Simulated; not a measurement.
Valence configurations of the fermium ion Fm3+ (all share [Rn]). All-electron calculation, scalar-relativistic Kohn-Sham, PBE, spin-polarised, spherical densities, finite nucleus; open shells are filled with parallel spins first (spin-orbit coupling, left out, can overturn this in heavy ions); Fermi nuclear charge, rms radius 5.89 fm (estimated from 0.836 A^(1/3) + 0.57 fm). Program: a radial shooting solver on a logarithmic mesh with Libxc functionals. Energies are relative to 5f11; eigenvalues in eV for spin up.

valence,E (eV),moment (Bohr magnetons),e(5f),e(6d),e(7p),e(7s)
5f11,0.000,3,-35.697,-,-,-
5f10.5 7s0.5,5.081,4,-39.257,-,-,-25.944
5f10.5 7p0.5,8.866,4,-40.053,-,-18.826,-
5f10 7s1,11.167,5,-42.907,-,-,-27.141
5f10 6d1,11.288,5,-40.894,-25.811,-,-
5f10 7p1,19.086,5,-44.484,-,-20.128,-
5f9 6d2,24.951,7,-46.184,-27.720,-,-
5f8 6d3,41.128,9,-51.556,-29.524,-,-
5f7 6d2 7p2,84.018,11,-64.668,-36.446,-23.441,-
5f6.5 6d2 7s0.5 7p2,100.57,11,-68.428,-38.031,-24.035,-33.997

NIST lists [Rn] 5f11 as the ground configuration; this level of theory agrees among the configurations tried. The energies are those of spherical high-spin densities, not of single terms.

Timing: 10 timed runs behind this needed 0.33 to 0.38 s of wall time each (median 0.34 s), on one thread (processor not recorded).
